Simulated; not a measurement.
Values are calculated unless marked as measured or tabulated.
All-electron atom: the selenium ion Se3+ in [Ar] 3d10 4s2 5p1 (not the ground configuration).

Level of theory: Dirac Kohn-Sham, PBE, spin-unpolarised, spherical densities, finite nucleus; open shells fill j = l - 1/2 first; Fermi nuclear charge, rms radius 4.14 fm (a radial shooting solver on a logarithmic mesh with Libxc functionals).

Energy parts (eV):
part                       energy
total                  -66041.712
kinetic                 67628.256
electron-nucleus      -158146.071
Hartree                 26834.275
exchange-correlation    -2358.172

Orbitals (lengths in bohr, moments of r in powers of bohr; r(max) is where P^2 peaks):
\begin{tabular}{lrrrrr}
orbital & occ. & eigenvalue (eV) & r(max) & <r> & small-component weight \\ \hline
1s1/2 & 2 & -12545.49 & 0.02880 & 0.04408 & 1.52e-02 \\
2s1/2 & 2 & -1650.362 & 0.1645 & 0.1957 & 2.98e-03 \\
2p1/2 & 2 & -1485.146 & 0.1296 & 0.1685 & 2.97e-03 \\
2p3/2 & 4 & -1443.371 & 0.1327 & 0.1723 & 2.91e-03 \\
3s1/2 & 2 & -256.8784 & 0.5023 & 0.5734 & 7.07e-04 \\
3p1/2 & 2 & -200.3298 & 0.4945 & 0.5816 & 6.56e-04 \\
3p3/2 & 4 & -194.4437 & 0.5031 & 0.5920 & 6.38e-04 \\
3d3/2 & 4 & -96.9018 & 0.4507 & 0.6219 & 5.18e-04 \\
3d5/2 & 6 & -95.9980 & 0.4534 & 0.6260 & 5.13e-04 \\
4s1/2 & 2 & -54.3104 & 1.424 & 1.600 & 1.27e-04 \\
4p1/2 & 0 & -41.2681 & 1.580 & 1.804 & 1.02e-04 \\
4p3/2 & 0 & -40.6130 & 1.603 & 1.828 & 9.98e-05 \\
4d3/2 & 0 & -22.7914 & 2.169 & 2.551 & 5.72e-05 \\
4d5/2 & 0 & -22.7258 & 2.178 & 2.560 & 5.70e-05 \\
5s1/2 & 0 & -21.1698 & 3.444 & 3.586 & 3.69e-05 \\
5p1/2 & 1 & -17.4279 & 3.887 & 4.019 & 3.19e-05 \\
5p3/2 & 0 & -17.2634 & 3.921 & 4.052 & 3.16e-05 \\
4f5/2 & 0 & -11.8762 & 3.769 & 4.147 & 1.64e-05 \\
4f7/2 & 0 & -11.8757 & 3.769 & 4.148 & 1.64e-05 \\
\end{tabular}

The highest occupied level is 5p1/2 at -17.428 eV. The configuration is held as typed, so some empty levels lie below it. Summed over all electrons, <r^2> = 32.17 bohr^2, which gives a Langevin (diamagnetic) susceptibility term of -25.5 x 10^-6 cm^3/mol. The density falls to 0.001 e/bohr^3 at r = 4.69 bohr. The electron density at the nucleus is 3.978e+04 e/bohr^3.

The run behind this needed 0.11 s of wall time on one thread (processor not recorded).
